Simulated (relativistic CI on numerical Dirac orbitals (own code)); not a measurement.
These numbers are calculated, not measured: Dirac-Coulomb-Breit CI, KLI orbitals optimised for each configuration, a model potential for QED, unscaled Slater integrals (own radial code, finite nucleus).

CI space (outside the closed core [Kr] 4d10 4f14): 5s2 5p6 5d10, 5s2 5p6 5d9 5f, 5s2 5p6 5d9 6s, 5s2 5p6 5d9 5g, 5s2 5p5 5d10 5f, 5s2 5p6 5d9 6p, 5s2 5p5 5d10 5g, 5s 5p6 5d10 5f, 5s2 5p6 5d9 6d, 5s2 5p5 5d10 6s, 5s2 5p6 5d9 7s, 5s2 5p6 5d9 6f, 5s 5p6 5d10 5g, 5s2 5p5 5d10 6p, 5s2 5p6 5d9 7p, 5s2 5p6 5d9 6g, 5s2 5p6 5d9 7d, 5p6 5d10 5f2, 5p6 5d9 5f3, 5p6 5d9 5f2 6s, 5p6 5d9 5f2 5g, 5p5 5d10 5f3, 5p6 5d9 5f2 6p, 5p5 5d10 5f2 5g. Double excitations out of closed p, d and f shells are left out; levels of such configurations are missing from the list, as are those of other unlisted configurations, and high levels can miss mixing partners. These lack a partner that the ground configuration has and come out too high: 5s2 5p6 5d9 6d, 5s2 5p5 5d10 6s, 5s2 5p6 5d9 7s, 5s2 5p6 5d9 6f, 5s2 5p5 5d10 6p.

At this charge energies of transitions that change n are usually good to better than 1 %, and those within a shell (Δn = 0) to a few per cent.

Outline of the computed level scheme of Rf XXVII. Lowest level of each configuration: 5s2 5p6 5d10 1S_0 at 0.000 eV; 5s2 5p6 5d9 5f 3P°_0 at 159.943 eV; 5s2 5p6 5d9 6s 3D_3 at 170.007 eV; 5s2 5p6 5d9 6p 3P°_2 at 210.825 eV; 5s2 5p6 5d9 6d 3S_1 at 321.240 eV; 5s2 5p5 5d10 5f 3D_1 at 321.936 eV; 5s2 5p6 5d9 5g 3D_2 at 325.784 eV.

Some strong electric-dipole decays among the lowest 45 levels: 5s2 5p6 5d9 5f 1P°_1 → 5s2 5p6 5d10 1S_0 (7.1e+12 s⁻¹); 5s2 5p6 5d9 6p 3D°_1 → 5s2 5p6 5d10 1S_0 (2.8e+12 s⁻¹); 5s2 5p6 5d9 6p 1P°_1 → 5s2 5p6 5d10 1S_0 (1.4e+12 s⁻¹); 5s2 5p6 5d9 6d 3G_4 → 5s2 5p6 5d9 6p 3F°_3 (4.3e+11 s⁻¹); 5s2 5p6 5d9 6d 3D_2 → 5s2 5p6 5d9 6p 3P°_2 (3.3e+11 s⁻¹); 5s2 5p6 5d9 6d 3F_3 → 5s2 5p6 5d9 6p 3F°_3 (2.4e+11 s⁻¹); 5s2 5p6 5d9 6d 3G_4 → 5s2 5p6 5d9 5f 3H°_5 (2.3e+11 s⁻¹); 5s2 5p6 5d9 5f 3D°_1 → 5s2 5p6 5d10 1S_0 (2.3e+11 s⁻¹).

LS names give the leading component of a level, which can be under half, so a name can repeat, a term be missing and a line seem to break the LS rules.

The run behind this took 5.4 s of wall time on one thread of Intel Xeon Platinum 8375C (Ice Lake). The host was shared with other jobs.
